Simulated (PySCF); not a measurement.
**Bonding in `C#Cc1c(CC)cnnc1F`**

Compound: C8H7FN2.
SMILES with atom numbers: `[CH:1]#[C:2][c:3]1[c:4]([CH2:5][CH3:6])[cH:7][n:8][n:9][c:10]1[F:11]` (hydrogens: H12 on C1; H13, H14 on C5; H15, H16, H17 on C6; H18 on C7)

Structure used (GFN2-xTB), in Å, numbered top down from 1:
```
atom  x, y, z in Å
C1     1.612   -2.534    0.129
C2     1.366   -1.367   -0.013
C3     1.118    0.014   -0.158
C4    -0.146    0.547   -0.415
C5    -1.358   -0.322   -0.529
C6    -1.951   -0.584    0.858
C7    -0.216    1.941   -0.511
N8     0.819    2.742   -0.379
N9     2.002    2.250   -0.149
C10    2.159    0.957   -0.043
F11    3.402    0.532    0.193
H12    1.822   -3.554    0.251
H13   -2.103    0.171   -1.155
H14   -1.082   -1.274   -0.988
H15   -1.228   -1.097    1.489
H16   -2.227    0.352    1.339
H17   -2.839   -1.205    0.772
H18   -1.158    2.436   -0.704
```

Bond orders from the PBE0/pcSseg-1 density (PySCF). Isolated species at its GFN2-xTB geometry (one conformer only).

(1) How far do the computed orders between heavy atoms stray from the drawn ones?

(2) Set the Mayer orders of the bonds beside their lengths.

Results:

(1) The largest departure is 0.687, at C1–C2 (drawn triple, 2.313), counting aromatic bonds as 1.5. Drawn double or triple, more than 0.30 short of the drawn order: C1–C2 (2.313). The bonds drawn aromatic range from 1.27 to 1.54.

(2) 
| bond | drawn as | length (Å) | Mayer order |
| --- | --- | --- | --- |
| C1–C2 | triple | 1.201 | 2.313 |
| C2–C3 | single | 1.411 | 0.979 |
| C3–C4 | aromatic | 1.396 | 1.347 |
| C4–C5 | single | 1.495 | 1.088 |
| C5–C6 | single | 1.531 | 1.031 |
| C4–C7 | aromatic | 1.399 | 1.320 |
| C7–N8 | aromatic | 1.316 | 1.531 |
| N8–N9 | aromatic | 1.301 | 1.272 |
| N9–C10 | aromatic | 1.307 | 1.542 |
| C10–F11 | single | 1.335 | 0.999 |
| C10–C3 | aromatic | 1.409 | 1.277 |
| C1–H12 | single | 1.049 | 1.150 |
| C5–H13 | single | 1.091 | 0.932 |
| C5–H14 | single | 1.092 | 0.923 |
| C6–H15 | single | 1.088 | 0.963 |
| C6–H16 | single | 1.088 | 0.966 |
| C6–H17 | single | 1.087 | 0.967 |
| C7–H18 | single | 1.081 | 0.975 |

By pair of heavy elements: C–C: lowest C2–C3 (0.979, 1.411 Å), highest C1–C2 (2.313, 1.201 Å); in 2 of the 21 pairs the longer bond (by over 0.003 Å) has the higher order (by 0.02 or more). C–N: all 2 within 0.02 of one another (1.531 to 1.542).

Q: Sum the orders of all bonds at each heavy atom with more than one neighbour and set the sums beside the valence in the SMILES.

A: C1 3.463 (drawn 4), C2 3.292 (drawn 4), C3 3.603 (drawn 4), C4 3.755 (drawn 4), C5 3.974 (drawn 4), C6 3.927 (drawn 4), C7 3.826 (drawn 4), N8 2.803 (drawn 3), N9 2.814 (drawn 3), C10 3.818 (drawn 4). Orders between atoms that aren't bonded are not in these sums.

For a closed shell the Mayer order of atoms A and B is Σ (PS)μν (PS)νμ over the basis functions μ on A and ν on B, with P the density and S the overlap matrix.

The run behind these numbers computed NMR shieldings as well. Hardware: one thread, Arm Neoverse V1 (aarch64), no GPU, on a shared host. Cost: 47 s of wall time, 1.0 GiB resident at most.
